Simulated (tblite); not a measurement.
C4H11O2Si, charge +1, singlet, at a GFN2-xTB geometry (a state made from the parent by changing its charge); GFN1-xTB (tblite 0.6.0).

Input for tblite:
```
$ tblite run mol.xyz --method gfn1 --charge 1 --spin 0 --efield 0,0,0.1 --json tblite.json --no-restart

# file mol.xyz
18

C     -3.19521587    -0.60494628     0.66466912
C     -2.26550073     0.58717665     0.62155420
O     -0.93304060     0.22648913     0.25259451
Si     0.06421976    -0.90132137    -0.14547368
O      1.55503957    -0.61838436    -0.46308769
C      2.64157118     0.29690066    -0.59229645
C      2.24103165     1.71853215    -0.26381284
H     -4.18921484    -0.27219924     0.94951806
H     -3.25926711    -1.07943908    -0.31181953
H     -2.85456317    -1.33328479     1.39696161
H     -2.59858480     1.32259863    -0.11537992
H     -2.19279279     1.06831552     1.60037203
H     -0.17673049    -2.30491481    -0.28565975
H      2.99203041     0.21099676    -1.62427346
H      3.42358176    -0.06176726     0.08221631
H      3.10439330     2.36799559    -0.37555775
H      1.45964718     2.06115765    -0.93754495
H      1.88511500     1.78822288     0.76105998
```

Question: Predict the main parts of the log of this tblite run.

Answer: 
```
xTB calculator
 | screened Coulomb repulsion
 | Coulomb electrostatics
 |  * isotropic Klopman-Ohno-Mataga-Nishimoto electrostatics
 |  * onsite third-order electrostatics
 | DFT-D3(BJ) dispersion correction
 | Interactions (1)
 | [1] electric field

halogen bonding energy    0.0000000000000E+00 Eh
repulsion energy          2.7751570543848E-01 Eh
dispersion energy        -6.4597339301228E-03 Eh
interaction energy        0.0000000000000E+00 Eh
number of electrons       4.2000000000000E+01 e
integral cutoff           2.8146159136829E+01 bohr

------------------------------------------------------------
  cycle        total energy    energy error   density error
------------------------------------------------------------
      1     -24.95846514401  -2.5229521E+01   4.0244533E-01
      2     -25.33039228890  -3.7192714E-01   2.1836342E-01
      3     -25.31911217562   1.1280113E-02   1.1267739E-01
      4     -25.33411800272  -1.5005827E-02   3.9383047E-02
      5     -25.35489136859  -2.0773366E-02   1.0470482E-02
      6     -25.35632398477  -1.4326162E-03   4.1924501E-03
      7     -25.35658790383  -2.6391905E-04   6.9438005E-04
      8     -25.35659353603  -5.6322091E-06   1.8863471E-04
      9     -25.35659404301  -5.0697531E-07   7.3542548E-05
     10     -25.35659412271  -7.9696193E-08   2.5414333E-05
     11     -25.35659413222  -9.5145438E-09   8.2395361E-06
------------------------------------------------------------

electronic energy        -2.5627650103729E+01 Eh
total energy             -2.5356594132221E+01 Eh

Post processing:
 | Mayer-Wiberg bond orders

[Info] JSON dump of results written to 'tblite.json'
```
